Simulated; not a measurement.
```yaml
crystal:
  periodic: [false, false, false]
  atoms:
    - {symbol: Mg, position_ang: [-0.025878, -1.701491, -0.159320]}
    - {symbol: Mg, position_ang: [-0.692630, 0.964180, -1.273838]}
    - {symbol: Mg, position_ang: [0.908473, 0.697802, 1.311299]}
    - {symbol: Se, position_ang: [1.760086, 0.138577, -1.075932]}
    - {symbol: Se, position_ang: [-0.548030, 2.682963, 0.615833]}
    - {symbol: Se, position_ang: [0.547298, -1.598716, 2.305842]}
    - {symbol: Se, position_ang: [-1.949319, -1.183316, -1.723884]}
basis:
  gaussian: {orbitals: def2-TZVPD}
magnetization: {spin_polarized: true, initial_magnetization: 2}
hamiltonian: {xc: pbe0, dispersion: d4}
scf: {omitted_lower_state_checks: [starts]}
output: {orbitals: {seedname: orbitals}}
```

```sh
$ dft run in.yaml --threads 4 --pin off --events-out ev --progress --plain --max-ram 4787MiB
```

Problem. Does this run fit into the memory that it is given?

Solution. No. It has 333 basis functions, and the program plans for 6 GiB where 5 GiB are given.

The PBE0-D4/def2-TZVPD single point behind this (7 atoms in its input) lasted 4.1 s of wall time on 4 threads of Arm Neoverse V1. The host was shared with other jobs. The program was a development build.
